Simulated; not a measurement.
Someone meant to run MP2/STO-3G on C3H7 (SMILES C[CH]C), doublet, at a GFN2-xTB geometry.

The program was given this input:
Input:
```yaml
crystal:
  periodic: [false, false, false]
  atoms:
    - {symbol: C, position_ang: [-0.08073437, 0.51425383, 0.00202403]}
    - {symbol: C, position_ang: [0.04477701, -0.19753283, 1.29093157]}
    - {symbol: C, position_ang: [0.04445320, -0.18802225, -1.29225504]}
    - {symbol: H, position_ang: [-0.46360008, 1.52072873, 0.00525132]}
    - {symbol: H, position_ang: [0.40419944, 0.47041680, 2.07407067]}
    - {symbol: H, position_ang: [0.43018374, 0.47888266, -2.06403124]}
    - {symbol: H, position_ang: [-0.92265236, -0.59238384, 1.63168364]}
    - {symbol: H, position_ang: [0.72527311, -1.04407116, 1.20462375]}
    - {symbol: H, position_ang: [0.70335913, -1.05117986, -1.20587517]}
    - {symbol: H, position_ang: [-0.92773804, -0.55458579, -1.64992641]}
basis:
  gaussian:
  orbitals: STO-3G
magnetization: {spin_polarized: true, initial_magnetization: 1}
correlation: {method: mp2}
```

What the program printed (banner, timings and long lists left out):

```
Error: YAML parse error: error: line 15 column 11: `gaussian:` is empty; name the basis at `orbitals`, or remove the key
  --> <input>:15:11
   |
13 |     - {symbol: H, position_ang: [-0.92773804, -0.55458579, -1.64992641]}
14 | basis:
15 |   gaussian:
   |           ^ `gaussian:` is empty; name the basis at `orbitals`, or remove the key
16 |   orbitals: STO-3G
17 | magnetization: {spin_polarized: true, initial_magnetization: 1}
   |
```

Question: Why isn't this the intended calculation, and what should change?

Answer: The block under gaussian lost its indent. The program stops before any SCF cycle: `Error: YAML parse error: error: line 15 column 11: 'gaussian:' is empty; name the basis at 'orbitals', or remove the key`. Mend: indent orbitals under gaussian.
```diff
   gaussian:
-  orbitals: STO-3G
+    orbitals: STO-3G
 magnetization: {spin_polarized: true, initial_magnetization: 1}
```
The mended run converges to -116.38372 Eh.
